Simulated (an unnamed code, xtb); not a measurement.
# Relative energy of two structures of FHSi2Sn

Structure X: a singlet given by its coordinates. Structure Y: a singlet given by its coordinates. Both are isolated molecules in the gas phase, relaxed with PBE0-D3(BJ)/def2-SVP.

X (Å):

```xyz
5

F    -1.6864   -3.3367   -0.5902
Si   -1.0786   -1.9880   -1.2591
Si   -1.2845    0.1914   -1.2111
Sn    0.5426   -0.6831   -2.8889
H    -0.0266   -2.6799   -2.2119
```

Close contacts (Å): F1–Si2 1.62, Si2–Si3 2.19, Si2–Sn4 2.64, Si3–Sn4 2.63, Si2–H5 1.58, Sn4–H5 2.18.

Y (Å):

```csv
atom,x (Å),y (Å),z (Å)
F,-2.0533,-1.0317,-1.0107
Si,-0.5503,-1.7291,-1.0403
Si,0.2917,-3.0532,-2.5712
Sn,-1.2016,-1.4917,-3.8175
H,0.0425,-1.2108,0.2309
```

Close contacts (Å): F1–Si2 1.66, Si2–Si3 2.19, Si2–Sn4 2.86, Si3–Sn4 2.49, Si2–H5 1.50.

Energies in hartree; the thermal terms are from PBE0-D3(BJ)/def2-SVP harmonic frequencies (ideal gas, rigid rotor, one conformer each, 298.15 K, 1 atm) and include the zero-point energy:

|  | X | Y |
| --- | --- | --- |
| E, CCSD(T)/def2-TZVP | −892.112753 | −892.113078 |
| zero-point energy | 0.012221 | 0.012698 |
| H(298 K) − E | 0.018913 | 0.019499 |
| G(298 K) − E | −0.019716 | −0.019596 |

Work out ΔE, ΔE₀, ΔH and ΔG for X → Y in kJ/mol (1 Eh = 2625.50 kJ/mol) and the equilibrium ratio [Y]/[X].

1. ΔE = −892.113078 − (−892.112753) = −0.000325 Eh = −0.85 kJ/mol.
2. ΔE₀ = ΔE + ΔZPE = −0.000325 + (+0.000477) Eh = +0.40 kJ/mol.
3. ΔH = ΔE + (+0.000586) Eh = +0.69 kJ/mol.
4. ΔG = ΔE + (+0.000120) Eh = −0.54 kJ/mol, so ΔS = (ΔH − ΔG)/T = +4.1 J/(mol K).
5. kT = 0.9442 mEh, so K = [Y]/[X] = exp(−ΔG/kT) = exp(+0.22) ≈ 1.2.

The two are too close for this level to say which is favoured. An error of 4 kJ/mol in ΔG would change K by a factor of 5. Large T1 diagnostics make the coupled-cluster value less sure. Mirror images and further conformers aren't counted.

Other levels gave ΔE = −2.8 (PBE0-D3(BJ)/def2-SVP); −4.9 (HF/def2-TZVP); +2.2 (MP2/def2-TZVP) kJ/mol. The correlated steps freeze 15 core orbitals; the filled d shell of Sn is correlated, in a basis made for valence electrons. Atoms past krypton carry core potentials in the def2 sets, without spin–orbit terms. Programs: unnamed code.

The unnamed code was a development build.
